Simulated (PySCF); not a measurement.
**Po⁺: excitation energy**

Po⁺ [Xe] 4f14 5d10 6s2 6p3 (4S) → Po⁺ [Xe] 4f14 5d10 6s2 6p2 7s1 (4P), as a difference of total energies. Computed with PySCF 2.14 in aug-cc-pwCVDZ-PP with ECP60MDF, with scalar relativity through the core potential. Correlated levels: valence: 5s2 5p6 5d10 frozen; valence and next inner shell: nothing frozen outside the core potential. The calculations carry no spin-orbit coupling.

| method | excitation energy (eV) |
| --- | --- |
| UHF | 9.194 |
| LDA | 8.984 |
| PBE | 8.906 |
| PBE0 | 9.123 |
| r2SCAN | 9.407 |
| HSE06 | 9.070 |
| wB97M-V | 9.140 |
| r2SCANh | 9.430 |
| B3LYP | 9.019 |
| MP2 (valence) | 9.176 |
| SCS-MP2 (valence) | 9.175 |
| MP2 (valence and next inner shell) | 9.189 |
| SCS-MP2 (valence and next inner shell) | 9.149 |

Spin-orbit coupling is strong in these open shells (close to jj coupling). The scalar numbers leave it out and a first-order estimate fails, so it can dominate the gap to the real levels.

The promoted electron is Rydberg-like, and one or two diffuse shells describe it only roughly, which tends to raise the upper state.
